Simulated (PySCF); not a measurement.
Isomers of C3H8F2OSi3, mass 181.985 u with the commonest isotopes. Theory: PBE0/pcSseg-1 in PySCF (dipole) on a GFN2-xTB geometry, gas phase. One conformer each, none proved a minimum here; rigid rotors.

Question: Order these by dipole moment, largest first.
A. `[CH2:1]=[C:2]([F:3])[Si:4]1([CH2:5][F:6])[SiH2:7][O:8][SiH2:9]1` with C1–C2–Si4–C5 -177°, C2–Si4–C5–F6 -177°
B. `[O:1]=[C:2]1[SiH2:3][SiH2:4][SiH2:5][C@@H:6]1[CH:7]([F:8])[F:9]` with Si5–C6–C7–F8 33°, O1–C2–Si3–Si4 -123°, C2–Si3–Si4–Si5 -13°, Si3–Si4–Si5–C6 -12°, Si4–Si5–C6–C7 166°
C. `[O:1]=[CH:2][C:3]([F:4])([F:5])[Si@@H:6]1[CH2:7][SiH2:8][SiH2:9]1` with O1–C2–C3–F4 -160°, C2–C3–Si6–C7 -61°, C3–Si6–C7–Si8 -94°, Si6–C7–Si8–Si9 -10°, C7–Si8–Si9–Si6 8°, C3–Si6–Si9–Si8 97°

Answer: B (3.55 D), C (2.48 D), A (1.76 D).

Question: Order these by rotational constant A, smallest first.
A. `[CH2:1]=[C:2]([F:3])[Si:4]1([CH2:5][F:6])[SiH2:7][O:8][SiH2:9]1` with C1–C2–Si4–C5 -177°, C2–Si4–C5–F6 -177°
B. `[O:1]=[C:2]1[SiH2:3][SiH2:4][SiH2:5][C@@H:6]1[CH:7]([F:8])[F:9]` with Si5–C6–C7–F8 33°, O1–C2–Si3–Si4 -123°, C2–Si3–Si4–Si5 -13°, Si3–Si4–Si5–C6 -12°, Si4–Si5–C6–C7 166°
C. `[O:1]=[CH:2][C:3]([F:4])([F:5])[Si@@H:6]1[CH2:7][SiH2:8][SiH2:9]1` with O1–C2–C3–F4 -160°, C2–C3–Si6–C7 -61°, C3–Si6–C7–Si8 -94°, Si6–C7–Si8–Si9 -10°, C7–Si8–Si9–Si6 8°, C3–Si6–Si9–Si8 97°

Answer: A (1104 MHz), C (1478 MHz), B (1508 MHz).

Question: Order these by rotational constant C, largest first.
A. `[O:1]=[C:2]1[SiH2:3][SiH2:4][SiH2:5][C@@H:6]1[CH:7]([F:8])[F:9]` with Si5–C6–C7–F8 33°, O1–C2–Si3–Si4 -123°, C2–Si3–Si4–Si5 -13°, Si3–Si4–Si5–C6 -12°, Si4–Si5–C6–C7 166°
B. `[CH2:1]=[C:2]([F:3])[Si:4]1([CH2:5][F:6])[SiH2:7][O:8][SiH2:9]1` with C1–C2–Si4–C5 -177°, C2–Si4–C5–F6 -177°
C. `[O:1]=[CH:2][C:3]([F:4])([F:5])[Si@@H:6]1[CH2:7][SiH2:8][SiH2:9]1` with O1–C2–C3–F4 -160°, C2–C3–Si6–C7 -61°, C3–Si6–C7–Si8 -94°, Si6–C7–Si8–Si9 -10°, C7–Si8–Si9–Si6 8°, C3–Si6–Si9–Si8 97°

Answer: C (638.6 MHz), B (599.6 MHz), A (542.2 MHz).

| SMILES | point group | Ia (u·Å²) | Ib (u·Å²) | Ic (u·Å²) | κ | μa (D) | μb (D) | μc (D) |
| --- | --- | --- | --- | --- | --- | --- | --- | --- |
| O=C1[SiH2][SiH2][SiH2][C@@H]1C(F)F | C1 | 335.15 | 707.85 | 932.11 | -0.64 | 3.09 | 1.49 | 0.92 |
| O=CC(F)(F)[Si@@H]1C[SiH2][SiH2]1 | C1 | 342.05 | 655.75 | 791.44 | -0.69 | 1.43 | 0.70 | 1.91 |
| C=C(F)[Si]1(CF)[SiH2]O[SiH2]1 | near Cs | 457.79 | 651.15 | 842.91 | -0.30 | 1.30 | 1.19 | 0.14 |

Timing: 3 timed runs behind this (PBE0/pcSseg-1 NMR shielding; inputs of 17 atoms) took 43 to 77 s of wall time each, on one thread of Arm Neoverse N1 or Arm Neoverse V1. The hosts were shared with other jobs, which can slow a run.
